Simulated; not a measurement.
Reactions of `BN([SiH3])CC=C`.

Calculated with an electronic-structure code (gas phase, PBE0-D4/def2-TZVP geometries, no zero-point term in ΔE). CCSD(T)/CBS is the MP2 limit (def2-TZVPP, def2-QZVPP) plus CCSD(T) − MP2 in def2-TZVPP, frozen cores. This one scheme is used for every species. DFT in def2-TZVPP. Triplets are unrestricted, without spin–orbit coupling. For Br, Se outer-core shells are correlated without core-valence functions, which leaves a few kJ/mol of doubt a bond. Scalar relativity is left out up to krypton. One conformer a species, not always the lowest.

| reaction | HF/CBS(def2) (kcal/mol) | MP2/CBS(def2) (kcal/mol) | PBE0-D4 (kcal/mol) | CCSD(T)/CBS(def2) (kcal/mol) |
| --- | --- | --- | --- | --- |
| `BN([SiH3])CC=C` + `N[SiH2][AlH2]` → `C=CN[SiH2][AlH2]` + `BN(C)[SiH3]` | -4.3 | -10.6 | -14.8 | -9.9 |
| `BN([SiH3])CC=C` + `CC=N` → `BN=CC` + `C=CCN[SiH3]` | 5.7 | 7.0 | 3.5 | 6.9 |
| `BN([SiH3])CC=C` → `BN([SiH3])C=C` + `[CH2]` (triplet) | 65.4 | 103.4 | 99.0 | 100.6 |
| `BN([SiH3])CC=C` + `Cl[SiH2][SeH]` → `B[Se][SiH2]Cl` + `C=CCN[SiH3]` | 12.7 | 12.7 | 12.4 | 13.0 |
| `BN([SiH3])CC=C` + `FC1C[SiH2]1` → `F[C@H]1C[Si@H]1[SiH3]` + `BNCC=C` | 7.3 | 7.2 | 1.5 | 5.3 |
| `BN([SiH3])CC=C` → `BNCC=C` + `[SiH2]` | 59.8 | 70.5 | 65.8 | 64.9 |
| `BN([SiH3])CC=C` + `[OH][Al]([Cl])[Br]` → `[SiH3][O][Al]([Cl])[Br]` + `BNCC=C` | -24.2 | -16.5 | -16.8 | -17.2 |
| `BN([SiH3])CC=C` + `BN[SiH2]C` → `BN([SiH3])[SiH2]C` + `BNCC=C` | -2.7 | -1.6 | -2.1 | -1.8 |
| `BN([SiH3])CC=C` + `O[SiH2]F` → `BO[SiH2]F` + `C=CCN[SiH3]` | -3.2 | 4.3 | 3.7 | 3.6 |
| `BN([SiH3])CC=C` + `C=COC(C)F` → `BOC(C)F` + `C=CCN([SiH3])C=C` | -5.3 | -5.3 | -4.3 | -4.2 |

Largest T1 diagnostic: 0.016, for `C=CN[SiH2][AlH2]`.

Wall-clock times of runs on species here (3 to 18 atoms): PBE0-D4/def2-TZVPP single point (24 runs), 0.25 to 7.5 s each on 2 to 4 threads, plus one NVIDIA H100 GPU for 3 of the runs; PBE0-D4/def2-TZVP vibrational analysis (19 runs), 0.9 s to 4.2 min each on 2 to 4 threads, plus one NVIDIA H100 GPU for 2 of the runs. They ran on various AMD EPYC and Arm Neoverse processors (where recorded). Some hosts and some GPUs were shared, so the times are rough. The program was a development build.
